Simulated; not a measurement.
C3H5FSn, SMILES `FC1=[CH][SnH2][CH2]1`, relaxed with RKS PBE0-D4/def2-TZVP from a PBE-D4/def2-SVP geometry. The force threshold is 0.005 eV/Å; the program also tests the step.

Total charge 0; spin multiplicity 1. Sn takes the def2 core potential.

Start:

```xyz
10

F     1.836   -1.173    1.195
C     0.785   -0.519    0.655
C    -0.261   -0.018    1.359
Sn   -1.171    0.710   -0.452
C     0.754   -0.320   -0.839
H    -0.403   -0.070    2.447
H    -1.223    2.417   -0.709
H    -2.610   -0.067   -1.008
H     0.708   -1.264   -1.419
H     1.585    0.304   -1.228
```

```json
{"step": "1", "energy (eV)": "-11735.1430", "largest force (eV/Å)": "0.661", "largest move (Å)": "0.000"}
{"step": "2", "energy (eV)": "-11735.1952", "largest force (eV/Å)": "0.195", "largest move (Å)": "0.061"}
{"step": "3", "energy (eV)": "-11735.2027", "largest force (eV/Å)": "0.058", "largest move (Å)": "0.020"}
{"step": "4", "energy (eV)": "-11735.2029", "largest force (eV/Å)": "0.013", "largest move (Å)": "0.005"}
{"step": "5", "energy (eV)": "-11735.2029", "largest force (eV/Å)": "0.002", "largest move (Å)": "0.002"}
```

End:

```xyz
10

F     1.814   -1.157    1.183
C     0.769   -0.508    0.648
C    -0.261   -0.017    1.342
Sn   -1.148    0.696   -0.447
C     0.741   -0.313   -0.835
H    -0.395   -0.071    2.414
H    -1.205    2.381   -0.699
H    -2.572   -0.064   -0.995
H     0.696   -1.246   -1.399
H     1.561    0.300   -1.212
```

It took 20 s on 4 threads of an Arm Neoverse V2 on a shared host, with 0.55 GiB of host memory at the peak.
